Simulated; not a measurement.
Reactions of `C=C[SiH2]O[SiH3]`.

Program: an electronic-structure code. Geometries: PBE0-D4/def2-TZVP. ΔE: electronic, gas phase. CBS: MP2 limit from def2 TZ/QZ plus the TZ coupled-cluster correction, frozen cores. This one scheme is used for every species. DFT in def2-TZVPP. For Se outer-core shells are correlated without core-valence functions, which leaves a few kJ/mol of doubt a bond. Scalar relativity is left out up to krypton. Each species was taken in one conformer, which may not be the lowest.

```json
{"reaction": "`C=C[SiH2]O[SiH3]` + H–F → `F[SiH2]O[SiH3]` + `C=C`", "PBE0-D4 (kJ/mol)": "-138", "r2SCAN-D4 (kJ/mol)": "-149", "ωB97X-V (kJ/mol)": "-150"}
{"reaction": "`C=C[SiH2]O[SiH3]` + `N=C[SeH]` → `C=C[Se]C=N` + `[SiH3]O[SiH3]`", "PBE0-D4 (kJ/mol)": "38", "r2SCAN-D4 (kJ/mol)": "36", "ωB97X-V (kJ/mol)": "40"}
{"reaction": "`C=C[SiH2]O[SiH3]` + `[OH][Al]([O][SiH3])[O][SiH3]` → `[SiH3][O][Al]([O][SiH3])[O][SiH3]` + `C=C[SiH2]O`", "PBE0-D4 (kJ/mol)": "-3", "r2SCAN-D4 (kJ/mol)": "-3", "ωB97X-V (kJ/mol)": "-3"}
{"reaction": "`C=C[SiH2]O[SiH3]` + `N[SiH](Cl)Cl` → `C=C[SiH2]N[SiH](Cl)Cl` + `O[SiH3]`", "PBE0-D4 (kJ/mol)": "45", "r2SCAN-D4 (kJ/mol)": "50", "ωB97X-V (kJ/mol)": "50"}
{"reaction": "`C=C[SiH2]O[SiH3]` + `C=C[Si](N)(O)F` → `C=C[Si](N)(F)O[SiH3]` + `C=C[SiH2]O`", "PBE0-D4 (kJ/mol)": "2", "r2SCAN-D4 (kJ/mol)": "2", "ωB97X-V (kJ/mol)": "2"}
```

Problem. Give the CCSD(T)/CBS values in the same order. (An estimate is asked.)

Solution. The calculation gave: -146, 40, -2, 49, 2 kJ/mol.

Largest T1 diagnostic: 0.012, for `C=C[Se]C=N`.

Wall-clock times of runs on species here (2 to 16 atoms): PBE0-D4/def2-TZVPP single point (15 runs), 0.15 to 5.5 s each on 2 to 8 threads, plus one NVIDIA H100 GPU for 3 of the runs; PBE0-D4/def2-TZVP vibrational analysis (12 runs), 1.2 s to 4 min each on 2 to 8 threads, plus one NVIDIA H100 GPU for one of the runs. They ran on various AMD EPYC and Arm Neoverse processors (where recorded). Some hosts and some GPUs were shared, and the program was a development build.
